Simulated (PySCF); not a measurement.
Isomers of C3H13NOSi3.

All values: PBE0/pcSseg-1 (PySCF) at GFN2-xTB geometries, gas phase, one conformer each.

(1) Rank by the lowest IAO charge on any atom, highest value first.
A. `[CH3:1][O:2][Si@@H:3]1[C@@H:4]([SiH3:5])[SiH2:6][N:7]1[CH3:8]` with C1–O2–Si3–C4 -88°
B. `[CH3:1][C:2](=[O:3])[Si@H:4]([NH2:5])[CH2:6][SiH2:7][SiH3:8]` with C1–C2–Si4–N5 155°, C2–Si4–N5–H 31° and 173°, C2–Si4–C6–Si7 179°, Si4–C6–Si7–Si8 -178°
C. `[CH2:1]=[CH:2][Si@H:3]([CH3:4])[N:5]([SiH3:6])[SiH2:7][OH:8]` with C1–C2–Si3–C4 141°, C2–Si3–N5–Si6 -138°, Si3–N5–Si7–O8 -7°, N5–Si7–O8–H -46°
D. `[CH3:1][NH:2][SiH2:3][C:4](=[O:5])[SiH2:6][CH2:7][SiH3:8]` with C1–N2–Si3–C4 173°, N2–Si3–C4–O5 -9°, Si3–C4–Si6–C7 -68°, C4–Si6–C7–Si8 179°
E. `[CH3:1][O:2][CH2:3][Si@H:4]1[NH:5][SiH2:6][CH2:7][SiH2:8]1` with C1–O2–C3–Si4 176°, O2–C3–Si4–N5 -75°

(2) Rank by the highest IAO charge on any atom, lowest value first.
A. `[CH3:1][C:2](=[O:3])[Si@H:4]([NH2:5])[CH2:6][SiH2:7][SiH3:8]` with C1–C2–Si4–N5 155°, C2–Si4–N5–H 31° and 173°, C2–Si4–C6–Si7 179°, Si4–C6–Si7–Si8 -178°
B. `[CH3:1][O:2][CH2:3][Si@H:4]1[NH:5][SiH2:6][CH2:7][SiH2:8]1` with C1–O2–C3–Si4 176°, O2–C3–Si4–N5 -75°
C. `[CH2:1]=[N:2][SiH2:3][Si@@H:4]([CH2:5][SiH3:6])[O:7][CH3:8]` with C1–N2–Si3–Si4 103°, N2–Si3–Si4–C5 -108°, Si3–Si4–C5–Si6 58°, Si3–Si4–O7–C8 51°
D. `[CH2:1]=[CH:2][CH2:3][Si@H:4]([OH:5])[NH:6][SiH2:7][SiH3:8]` with C1–C2–C3–Si4 -93°, C2–C3–Si4–O5 52°, C3–Si4–O5–H -26°, C3–Si4–N6–Si7 -64°, Si4–N6–Si7–Si8 65°
E. `[CH3:1][NH:2][SiH2:3][C:4](=[O:5])[SiH2:6][CH2:7][SiH3:8]` with C1–N2–Si3–C4 173°, N2–Si3–C4–O5 -9°, Si3–C4–Si6–C7 -68°, C4–Si6–C7–Si8 179°
F. `[CH2:1]=[CH:2][Si@H:3]([CH3:4])[N:5]([SiH3:6])[SiH2:7][OH:8]` with C1–C2–Si3–C4 141°, C2–Si3–N5–Si6 -138°, Si3–N5–Si7–O8 -7°, N5–Si7–O8–H -46°

(3) Rank by HOMO–LUMO gap, highest first.
A. `[CH3:1][O:2][CH2:3][Si@H:4]1[NH:5][SiH2:6][CH2:7][SiH2:8]1` with C1–O2–C3–Si4 176°, O2–C3–Si4–N5 -75°
B. `[CH2:1]=[N:2][SiH2:3][Si@@H:4]([CH2:5][SiH3:6])[O:7][CH3:8]` with C1–N2–Si3–Si4 103°, N2–Si3–Si4–C5 -108°, Si3–Si4–C5–Si6 58°, Si3–Si4–O7–C8 51°
C. `[CH2:1]=[CH:2][CH2:3][Si@H:4]([OH:5])[NH:6][SiH2:7][SiH3:8]` with C1–C2–C3–Si4 -93°, C2–C3–Si4–O5 52°, C3–Si4–O5–H -26°, C3–Si4–N6–Si7 -64°, Si4–N6–Si7–Si8 65°
D. `[CH2:1]=[CH:2][Si@H:3]([CH3:4])[N:5]([SiH3:6])[SiH2:7][OH:8]` with C1–C2–Si3–C4 141°, C2–Si3–N5–Si6 -138°, Si3–N5–Si7–O8 -7°, N5–Si7–O8–H -46°
E. `[CH3:1][C:2](=[O:3])[Si@H:4]([NH2:5])[CH2:6][SiH2:7][SiH3:8]` with C1–C2–Si4–N5 155°, C2–Si4–N5–H 31° and 173°, C2–Si4–C6–Si7 179°, Si4–C6–Si7–Si8 -178°
F. `[CH3:1][NH:2][SiH2:3][C:4](=[O:5])[SiH2:6][CH2:7][SiH3:8]` with C1–N2–Si3–C4 173°, N2–Si3–C4–O5 -9°, Si3–C4–Si6–C7 -68°, C4–Si6–C7–Si8 179°

Results:

(1) D (-0.821 e), B (-0.840 e), E (-0.927 e), A (-0.965 e), C (-1.049 e).

(2) E (+0.828 e), C (+0.877 e), B (+0.902 e), A (+0.975 e), F (+1.108 e), D (+1.250 e).

(3) A (7.22 eV), C (6.82 eV), D (6.69 eV), B (5.99 eV), E (5.73 eV), F (4.63 eV).

All values together:

```tsv
SMILES	μ (D)	HOMO (eV)	LUMO (eV)	lowest IAO charge (e)	highest IAO charge (e)	lowest Hirshfeld charge (e)	highest Hirshfeld charge (e)
C=N[SiH2][Si@@H](C[SiH3])OC	0.67	-6.97	-0.98	-0.825 (C)	+0.877 (Si)	-0.248 (C)	+0.333 (Si)
C=NC[SiH2][Si@@H](O)C[SiH3]	2.77	-7.59	-0.77	-0.833 (C)	+0.900 (Si)	-0.324 (O)	+0.328 (Si)
C=C[Si@H](C)N([SiH3])[SiH2]O	1.51	-7.42	-0.74	-1.049 (N)	+1.108 (Si)	-0.349 (N)	+0.412 (Si)
CC(=O)[Si@H](N)C[SiH2][SiH3]	1.78	-6.66	-0.93	-0.840 (N)	+0.975 (Si)	-0.315 (N)	+0.374 (Si)
C=CC[Si@H](O)N[SiH2][SiH3]	0.87	-7.16	-0.34	-0.958 (N)	+1.250 (Si)	-0.337 (N)	+0.442 (Si)
CN[SiH2]C(=O)[SiH2]C[SiH3]	1.56	-6.28	-1.65	-0.821 (C)	+0.828 (Si)	-0.246 (N)	+0.344 (Si)
COC[Si@H]1N[SiH2]C[SiH2]1	1.59	-7.00	0.22	-0.927 (N)	+0.902 (Si)	-0.331 (N)	+0.368 (Si)
CO[Si@@H]1[C@@H]([SiH3])[SiH2]N1C	1.27	-6.82	-0.08	-0.965 (C)	+1.216 (Si)	-0.290 (C)	+0.427 (Si)
```

Conformers: `[CH2:1]=[N:2][SiH2:3][Si@@H:4]([CH2:5][SiH3:6])[O:7][CH3:8]` with C1–N2–Si3–Si4 103°, N2–Si3–Si4–C5 -108°, Si3–Si4–C5–Si6 58°, Si3–Si4–O7–C8 51°; `[CH2:1]=[N:2][CH2:3][SiH2:4][Si@@H:5]([OH:6])[CH2:7][SiH3:8]` with C1–N2–C3–Si4 110°, N2–C3–Si4–Si5 40°, C3–Si4–Si5–O6 -1°, Si4–Si5–O6–H -22°, Si4–Si5–C7–Si8 65°; `[CH2:1]=[CH:2][Si@H:3]([CH3:4])[N:5]([SiH3:6])[SiH2:7][OH:8]` with C1–C2–Si3–C4 141°, C2–Si3–N5–Si6 -138°, Si3–N5–Si7–O8 -7°, N5–Si7–O8–H -46°; `[CH3:1][C:2](=[O:3])[Si@H:4]([NH2:5])[CH2:6][SiH2:7][SiH3:8]` with C1–C2–Si4–N5 155°, C2–Si4–N5–H 31° and 173°, C2–Si4–C6–Si7 179°, Si4–C6–Si7–Si8 -178°; `[CH2:1]=[CH:2][CH2:3][Si@H:4]([OH:5])[NH:6][SiH2:7][SiH3:8]` with C1–C2–C3–Si4 -93°, C2–C3–Si4–O5 52°, C3–Si4–O5–H -26°, C3–Si4–N6–Si7 -64°, Si4–N6–Si7–Si8 65°; `[CH3:1][NH:2][SiH2:3][C:4](=[O:5])[SiH2:6][CH2:7][SiH3:8]` with C1–N2–Si3–C4 173°, N2–Si3–C4–O5 -9°, Si3–C4–Si6–C7 -68°, C4–Si6–C7–Si8 179°; `[CH3:1][O:2][CH2:3][Si@H:4]1[NH:5][SiH2:6][CH2:7][SiH2:8]1` with C1–O2–C3–Si4 176°, O2–C3–Si4–N5 -75°; `[CH3:1][O:2][Si@@H:3]1[C@@H:4]([SiH3:5])[SiH2:6][N:7]1[CH3:8]` with C1–O2–Si3–C4 -88°.

Timing: 8 timed runs behind this (PBE0/pcSseg-1 NMR shielding; inputs of 21 atoms) took 45 s to 2.4 min of wall time each (median 84 s), on one thread of various AMD EPYC, Arm Neoverse and Intel Xeon processors. The hosts were shared with other jobs.
